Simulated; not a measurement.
Reactions of CH5BFNO (`NC(O)BF`).

Isolated molecules relaxed with PBE0-D4/def2-TZVP; ΔE leaves out vibrations. CCSD(T)/CBS adds triple-zeta CCSD(T) − MP2 to the extrapolated MP2 energy (def2 sets, frozen cores). This one scheme is used for every species, atoms too. Open shells (•) are unrestricted, without spin–orbit coupling. Spin–orbit coupling would lower the free atoms: a little for B, C, F, O. Each species was taken in one conformer, which may not be the lowest.

(1) Order these by ΔE at CCSD(T)/CBS, lowest first. (Estimate.)
A. `NC(O)BF` + H₂ → `NCBF` + H₂O
B. `NC(O)BF` + H₂O → `NC(O)O` + `BF`
C. `NC(O)BF` → B• + C• + F• + 5 H• + N• + O•
D. `NC(O)BF` + H₂ → `OCBF` + NH₃
E. `NC(O)BF` + CH₄ → `CC(N)BF` + H₂O
F. `NC(O)BF` + SiH₄ → `OC([SiH3])BF` + NH₃
G. `NC(O)BF` + `SS` → `NC(O)SS` + `BF`

Largest T1 diagnostic: 0.014, for B•.

Results:

(1) A (-22.6 kcal/mol), D (-18.3 kcal/mol), F (-11.1 kcal/mol), E (-7.1 kcal/mol), G (+2.2 kcal/mol), B (+5.6 kcal/mol), C (+914.5 kcal/mol).

Wall-clock times of runs on species here: PBE0-D4/def2-TZVP relaxation (14 runs), 0.15 s to 2.6 min each. They ran on 2 to 4 threads of various AMD EPYC and Arm Neoverse processors (where recorded). Some shared hosts; development build.
